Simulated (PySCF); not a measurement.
## Orbital levels and atomic charges: (5,2) carbon nanotube piece (C16H14)

System: (5,2) carbon nanotube piece (C16H14).

Cartesian coordinates (Å):
```
  1 C     2.562    1.081    0.907
  2 C     2.518    2.384    0.579
  3 C     1.832    2.944   -0.580
  4 C     0.547    2.726   -0.907
  5 C    -0.359    1.968   -0.083
  6 C    -1.462    1.312   -0.482
  7 C    -2.062    0.397    0.460
  8 C    -2.354   -0.892    0.208
  9 C    -2.352   -1.550   -1.107
 10 C    -1.389   -2.450   -1.308
 11 C    -2.123   -1.850    1.308
 12 C    -1.049   -2.614    1.108
 13 C    -0.404   -2.485   -0.208
 14 C     0.801   -1.941   -0.460
 15 C     1.578   -1.170    0.482
 16 C     2.000    0.042    0.083
 17 H     3.049    0.778    1.825
 18 H     3.046    3.103    1.196
 19 H     2.431    3.605   -1.196
 20 H     0.153    3.142   -1.825
 21 H    -0.057    1.866    0.953
 22 H    -1.774    1.299   -1.516
 23 H    -1.971    0.686    1.502
 24 H    -3.109   -1.301   -1.833
 25 H    -1.239   -3.002   -2.221
 26 H    -2.694   -1.814    2.221
 27 H    -0.653   -3.307    1.834
 28 H     1.066   -1.794   -1.502
 29 H     1.627   -1.479    1.517
 30 H     1.840    0.317   -0.953
```

Method: B3LYP/6-31G*, gas phase, PySCF, fitting set def2-universal-JFIT up to Ne and JKFIT beyond, grid level 1.

Problem. Give the orbital energies near the gap.

Solution. 
| orbital | eV |
| --- | --- |
| HOMO-4 | -7.63 |
| HOMO-3 | -6.58 |
| HOMO-2 | -6.53 |
| HOMO-1 | -5.80 |
| HOMO | -4.81 |
| LUMO | -1.44 |
| LUMO+1 | -0.66 |
| LUMO+2 | -0.05 |
| LUMO+3 | 0.60 |

Problem. Give the partial charges of the non-hydrogen atoms.

Solution. 
```
atom  Mulliken    IAO  Hirshfeld
  C1     -0.11  -0.13      -0.04
  C2     -0.16  -0.15      -0.04
  C3     -0.16  -0.15      -0.04
  C4     -0.11  -0.13      -0.04
  C5     -0.12  -0.13      -0.04
  C6     -0.10  -0.14      -0.04
  C7     -0.16  -0.13      -0.04
  C8      0.06   0.00       0.00
  C9     -0.16  -0.16      -0.05
 C10     -0.16  -0.14      -0.04
 C11     -0.16  -0.14      -0.04
 C12     -0.16  -0.16      -0.05
 C13      0.06   0.00       0.00
 C14     -0.16  -0.13      -0.04
 C15     -0.10  -0.14      -0.04
 C16     -0.12  -0.13      -0.04
```

The PySCF run behind this (30 atoms in its input) took 80 s of wall time on one thread of Arm Neoverse N1, with a peak memory of 0.58 GiB. The host was shared with other jobs.
